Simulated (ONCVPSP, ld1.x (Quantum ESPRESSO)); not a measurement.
# Hardness and transferability of assorted potentials

Generated with ld1.x 7.5 (TM, RRKJ, ultrasoft, PAW), atompaw 4.2 or ONCVPSP 4.0.1. The cutoff is in Ry: for ld1.x and atompaw files where the sum of valence levels is converged to 10 mRy in a Bessel basis, for ONCV files where the hardest occupied wave has 1 mHa per electron of residual kinetic energy. The error is the largest all-electron minus pseudo excitation energy over each file’s own test configurations (ionisations up to +4, promotions, holes and added fractions of an electron), all of which were solved. The labels leave out finer settings (local radius, basis sizes, second energies), which also bear on the numbers. Spin-polarised tests are not counted. The rows are a selection from randomly drawn settings: files with unsolved tests, undetermined cutoffs or missed reference levels are left out.

A true bound ghost makes a file unfit for plane-wave use even where its test errors are small: the radial tests pick states by their node count and pass the ghost by.

```csv
element,potential,cutoff (Ry),largest error (meV),bound ghosts
Ne,"RRKJ, PBE, scalar-relativistic, rc 0.70/1.25 (sp), local smoothed, core correction no, reference 2s2 2p6",180,+1827,s
Co,"TM semilocal, PBEsol, scalar-relativistic, rc 1.65/2.75/1.10 (spd), local p, core correction no, reference 3d7.5 4s1.5 4p0",180,-263,none
Ru,"PAW, PBEsol, scalar-relativistic, rc 1.60/1.60/2.10/1.85 (spdf), local smoothed, core correction yes, reference 4s2 4p6 4d7 5s0 5p0",35,+18,none
Cd,"TM, PBE, scalar-relativistic, rc 1.85/3.05/1.95 (spd), local s, core correction no, reference 4d10 5s1.75 5p0.25",60,-582,none
In,"TM semilocal, revPBE, scalar-relativistic, rc 2.05/2.75/2.85 (spd), local p, core correction yes, reference 5s1.75 5p1.25",15,-189,none
Os,"ONCV, PBE, scalar-relativistic, rc 1.85/1.25/2.40/0.70 (spdf), local f, core correction yes, reference 4f14 5s2 5p6 5d6 6s2, qcut 5.7/7.7/6.4/21, projectors 2/2/3/0",1150,-348,"s, p"
Po,"TM, PBE, scalar-relativistic, rc 1.70/2.40/1.10/2.55 (spdf), local smoothed, core correction no, reference 5d10 6s2 6p3",100,-227,none
```

Question: Fill in the row for Mo: TM, LDA (PZ), scalar-relativistic, rc 2.80/3.20/2.45/2.55 (spdf), local smoothed, core correction yes, reference 4d5 5s1 5p0.

Answer: cutoff 35 Ry, largest error -400 meV, bound ghosts: none.

Question: Fill in the row for S: TM, PBE, scalar-relativistic, rc 1.00/1.45/1.30 (spd), local d, core correction no, reference 3s2 3p4.

Answer: cutoff 80 Ry, largest error +1340 meV, bound ghosts: none.

Run times: 9 timed runs behind this took 1.5 to 5 s of wall time each (median 2.8 s), on one thread (processor not recorded). Among them: ONCVPSP, 4.4 s.
